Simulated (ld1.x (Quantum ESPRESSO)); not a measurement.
Al: RRKJ pseudisation with LDA (PZ), scalar-relativistic reference atom.

aluminium (Al), norm-conserving RRKJ (Kleinman–Bylander form), made with ld1.x (Quantum ESPRESSO) 7.5 (LDA (PZ), scalar-relativistic). Core [Ne], reference 3s2 3p1. Waves: 3s (bound): rc 1.55 bohr; 3p (bound): rc 2.75 bohr; 3d channel at 0.1 Ry: rc 2.45 bohr. Local part: all-electron potential smoothed inside 2.55 bohr (lloc = -1). Core correction: none. rho0 = 0.02.

All-electron outer shells of the reference configuration (LDA (PZ), scalar-relativistic, ld1.x):

| shell | level (eV) | outermost node (bohr) | outermost maximum (bohr) |
| --- | --- | --- | --- |
| 2s | -107.50 | 0.17 | 0.50 |
| 2p | -69.71 | – | 0.43 |
| 3s | -7.84 | 0.80 | 2.06 |
| 3p | -2.79 | 0.82 | 2.64 |

Problem. Does the generator finish with these settings?

Solution. No. ld1.x (Quantum ESPRESSO) 7.5 stopped with "compute_chi: n is too large": the Bessel-function wave could not be built (negative determinant in compute_phi), and the routine for χ then failed on it.

Run time: the calculation behind this lasted 0.07 s of wall time on one thread (processor not recorded).
